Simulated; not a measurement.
The numbers below are computed, except where a source is named.
Sg+, configuration [Rn] 5f14 6d3 7s2. Level of theory: scalar-relativistic Kohn-Sham, exchange-only LDA, spin-polarised, spherical densities, point nucleus; open shells are filled with parallel spins first (spin-orbit coupling, left out, can overturn this in heavy ions) (a radial shooting solver on a logarithmic mesh with Libxc functionals).

Normalised radial functions P(r) = r R(r), r in bohr:

```
   r/bohr * 6p up, o 6p down, + 5f up (the largest magnitude, 1.17, reaches the edge; | marks zero, & curves that meet)
 0.001934                             &
 0.002663                             &
 0.003638                             +&
  0.00497                             +&
  0.00679                             + &
 0.009276                             + &
  0.01277                             +  &
  0.01745                             +   &
  0.02384                             +    &
  0.03257                             +   &
   0.0445                             |&
  0.06128                          &  |  +
  0.08372                       &     |     +
   0.1144                         &   |         +
   0.1563                             |  &          +
   0.2152                             |        &    +
    0.294                             |  & +
   0.4016                   &         |
   0.5487      +            &         |
   0.7496  +                          |     &
    1.032        +                    |                    &
     1.41                 +           |                     &
    1.927                        +    |            &
    2.632                           + |    &
    3.596                             +&
    4.952                             &
    6.765                             &
    9.242                             &
```

6p up: eigenvalue -48.767 eV, 4 radial nodes at r = 0.0490, 0.139, 0.313, 0.683 bohr, <r> = 1.37 bohr, 90 % of the charge inside 1.98 bohr. 6p down: eigenvalue -47.322 eV, 4 radial nodes at r = 0.0490, 0.139, 0.313, 0.682 bohr, <r> = 1.36 bohr, 90 % of the charge inside 1.96 bohr. 5f up: eigenvalue -37.447 eV, 1 radial node at r = 0.332 bohr, <r> = 0.866 bohr, 90 % of the charge inside 1.34 bohr.

The calculation behind this took 0.51 s on one thread (processor not recorded).
